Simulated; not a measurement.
All-electron atom: Ru1.75+ in [Kr] 4d(up 3.25, down 3) (fractional occupations, a model configuration).

Method: scalar-relativistic Kohn-Sham, r2SCAN, spin-polarised, spherical densities, finite nucleus; meta-GGA in the generalised Kohn-Sham scheme; Fermi nuclear charge, rms radius 4.4809 fm; computed with a radial shooting solver on a logarithmic mesh with Libxc functionals.

Energy parts (hartree):
total: -4530.57927
kinetic: 4685.14700
electron-nucleus: -10903.21878
Hartree: 1820.88882
exchange-correlation: -133.39631

Orbitals (lengths in bohr, moments of r in powers of bohr; r(90%) holds 90 % of the orbital's charge):
| orbital | occ. | eigenvalue (hartree) | <r^4> | r(90%) |
|---|---|---|---|---|
| 1s up | 1 | -808.4883 | 5.921e-06 | 0.0599 |
| 1s down | 1 | -808.4884 | 5.921e-06 | 0.0599 |
| 2s up | 1 | -117.2507 | 0.001076 | 0.225 |
| 2s down | 1 | -117.2488 | 0.001076 | 0.225 |
| 2p up | 3 | -104.9771 | 0.0007725 | 0.207 |
| 2p down | 3 | -104.9757 | 0.0007725 | 0.207 |
| 3s up | 1 | -21.36345 | 0.05261 | 0.592 |
| 3s down | 1 | -21.36295 | 0.05261 | 0.592 |
| 3p up | 3 | -17.29329 | 0.05745 | 0.606 |
| 3p down | 3 | -17.29259 | 0.05745 | 0.606 |
| 3d up | 5 | -10.76287 | 0.05964 | 0.611 |
| 3d down | 5 | -10.76141 | 0.05963 | 0.611 |
| 4s up | 1 | -3.50469 | 2.103 | 1.48 |
| 4s down | 1 | -3.49673 | 2.100 | 1.48 |
| 4p up | 3 | -2.37280 | 3.321 | 1.67 |
| 4p down | 3 | -2.36419 | 3.319 | 1.67 |
| 4d up | 3.25 | -0.77769 | 15.46 | 2.44 |
| 4d down | 3 | -0.76902 | 15.66 | 2.44 |

The highest occupied level is 4d down at -20.926 eV. The spin density at the nucleus is -0.2538 e/bohr^3 (1s 0.0009, 2s -0.1057, 3s 0.0958, 4s -0.2448). Summed over all electrons, <r^2> = 32.32 bohr^2, which gives a Langevin (diamagnetic) susceptibility term of -25.6 x 10^-6 cm^3/mol. The density falls to 0.001 e/bohr^3 at r = 3.55 bohr. Spin moment in Bohr magnetons: 0.25. The electron density at the nucleus is 1.124e+05 e/bohr^3 (large components only).

Timing: the calculation behind this needed 0.29 s (wall time) on one thread (processor not recorded).
